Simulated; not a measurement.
A structure drawn as `Cl[SiH]1CN1`, with this starting geometry:

```xyz
8

Cl    2.0500    0.8275   -0.8539
Si    0.7678   -0.5374   -0.2085
C    -0.5732    0.1312    0.8082
N    -0.8055    0.0338   -0.5706
H     0.7877   -1.8687   -0.8884
H    -1.1435   -0.6161    1.4106
H    -0.4561    1.0649    1.3133
H    -0.6272    0.9648   -1.0107
```

Total charge 0; spin multiplicity 1.

Does it keep its bonds when the program relaxes it at PBE-D4/def2-SVP and then PBE0-D4/def2-TZVP?

Yes, every drawn bond is still there and no new one forms.

Give the relaxed structure. (An estimate is asked.)

The calculation gave: 
Z-matrix (Å, degrees):
```
Si
C 1 1.820
N 1 1.691 2 50.7
Cl 1 2.045 2 118.3 3 109.1
H 1 1.471 2 128.4 3 -98.9
H 2 1.090 1 116.2 3 -107.1
H 2 1.087 1 125.6 3 100.1
H 3 1.007 1 132.3 2 110.3
```
All modes are real.

Atoms count as bonded under 1.1 times the sum of their covalent radii (H–H under 0.85 Å, pairs among N, O and F under 1.55 Å), and a drawn bond as lost past 1.3 times.

Wall times of runs on this molecule (8 atoms): PBE0-D4/def2-SVP single point, 1.5 s; PBE0-D4/def2-TZVP relaxation, 37 s; PBE0-D4/def2-TZVP vibrational analysis, 2.3 min. They ran on 2 threads of Intel Xeon Platinum 8259CL. The hosts were shared, so the times are rough. The program was a development build.
